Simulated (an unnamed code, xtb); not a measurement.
Pulling on the B1–H2 bond in BH3O (SMILES BO) (multiplicity 1 held, fragments rigid). Energies count from the point at 1.192 Å.
Geometry at that point (charge 0, multiplicity 1):
```xyz
5

B     -0.448    -0.553     0.061
H     -0.338    -1.338     0.952
H     -1.302    -0.642    -0.773
O      0.445     0.460     0.028
H      0.321     1.070    -0.707
```

```
level                                  energy at R = 3.814 Å (eV)  cost
-------------------------------------  --------------------------  ----
GFN2-xTB                                                    5.378     -
R-HF/cc-pVDZ                                                7.599     -
U-HF/cc-pVDZ                                                3.850     -
R-MP2/cc-pVDZ                                               6.215     -
U-MP2/cc-pVDZ                                               4.544     -
R-SCS-MP2/cc-pVDZ                                           5.976     -
U-SCS-MP2/cc-pVDZ                                           4.648     -
R-CCSD/cc-pVDZ                                              5.001     -
U-CCSD/cc-pVDZ                                              4.663     -
R-CCSD(T)/cc-pVDZ                                           4.311     -
U-CCSD(T)/cc-pVDZ                                           4.667     -
R-CCSDT/cc-pVDZ                                             4.662     -
R-CCSDT(Q)/cc-pVDZ                                          4.633     -
CASSCF(2,2)/cc-pVDZ                                         4.215     -
SC-NEVPT2 on CASSCF(2,2)/cc-pVDZ                            4.505    ×1
FIC-NEVPT4(SD) on CASSCF(2,2)/cc-pVDZ                       4.629    ×1
FIC-MRCISD on CASSCF(2,2)/cc-pVDZ                           4.596     -
FIC-MRCISD+Q on CASSCF(2,2)/cc-pVDZ                         4.645    ×1
```

The rows run from 3.850 (U-HF/cc-pVDZ) to 7.599 eV (R-HF/cc-pVDZ). In cc-pVDZ the value moves U-HF 3.850, U-MP2 4.544, U-CCSD 4.663, U-CCSD(T) 4.667, a shift of 0.817 from U-HF to U-CCSD(T). With the bond this far stretched, R-CCSD ends too high (5.001 eV) and R-CCSD(T) too low (4.311 eV) beside R-CCSDT(Q) (4.633 eV) and FIC-MRCISD+Q (4.645 eV): this is a failure of those two methods on a closed-shell reference, not the bond's true energy.

R- and RO- levels are restricted; in cc, def2 and unpolarised 6-31G sets they are followed outwards from rest. U- levels take the lowest unrestricted solution at each point, which mixes spins at long bonds. Active spaces are followed from a long bond inwards. Curves can end on different states.

Correlated levels freeze the cores.

Doubts at one or more of the structures used: a restricted determinant that unrestricted orbitals would lower (R-HF/cc-pVDZ, R-MP2/cc-pVDZ, R-SCS-MP2/cc-pVDZ, R-CCSD/cc-pVDZ, R-CCSD(T)/cc-pVDZ, R-CCSDT/cc-pVDZ, R-CCSDT(Q)/cc-pVDZ); a spin-contaminated determinant (U-HF/cc-pVDZ, U-MP2/cc-pVDZ, U-SCS-MP2/cc-pVDZ, U-CCSD/cc-pVDZ, U-CCSD(T)/cc-pVDZ); other coupled-cluster roots lie near (R-CCSD/cc-pVDZ, R-CCSD(T)/cc-pVDZ, R-CCSDT/cc-pVDZ, R-CCSDT(Q)/cc-pVDZ); T1 above 0.05 (R-CCSD/cc-pVDZ, R-CCSD(T)/cc-pVDZ, R-CCSDT/cc-pVDZ, R-CCSDT(Q)/cc-pVDZ).

Programs: unnamed code (Gaussian basis) for Hartree–Fock, density functionals and correlated methods; xtb for the GFN methods. Values without a source in brackets are computed. The GFN methods have no spin term and hold the electronic entropy of 300 K.

Costs are rough ratios of core time to SC-NEVPT2 on CASSCF(2,2)/cc-pVDZ (about 0.8 s over the structures, on one shared machine); a dash marks a level with no comparable run of its own.

The unnamed code is a program for electronic structure.
